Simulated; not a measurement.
Valence configurations of Rn+. Method: Dirac Kohn-Sham, PBEsol, spin-unpolarised, spherical densities, finite nucleus; open shells fill j = l - 1/2 first; Fermi nuclear charge, rms radius 5.6915 fm; computed with a radial shooting solver on a logarithmic mesh with Libxc functionals. Energies are relative to [Hg] 6p5; eigenvalues in eV.

valence                     E (eV)  e(4f5/2)  e(4f7/2)  e(5d3/2)  e(5d5/2)  e(6p1/2)
[Hg] 6p5                     0.000   -228.79   -221.75   -57.692   -53.259   -18.742
[Xe] 4f14 5d9 6s2 6p6       40.368   -235.93   -228.88   -62.888   -58.302   -20.435
[Xe] 4f13.5 5d10 6s2 6p5.5  106.12   -240.12   -232.99   -61.505   -56.886   -19.685
[Xe] 4f14 5d9.5 6s1.5 6p6   27.852   -233.35   -226.30   -61.196   -56.675   -20.057
[Xe] 4f14 5d10 6s1.5 6p5.5   7.886   -229.80   -222.76   -58.610   -54.164   -19.217
[Xe] 4f13.5 5d9.5 6s2 6p6   127.30   -243.72   -236.59   -64.124   -59.429   -20.530
[Xe] 4f14 5d10 6s1 6p6      15.863   -230.80   -223.76   -59.511   -55.053   -19.679
[Xe] 4f13 5d10 6s2 6p6      217.54   -251.59   -244.37   -65.359   -60.555   -20.623

NIST lists [Hg] 6p5 as the ground configuration; this level of theory agrees among the configurations tried. The energies are those of spherical spin-averaged densities, not of single terms.

Time and hardware: 8 timed runs behind this needed 0.18 s of wall time each, on one thread (processor not recorded).
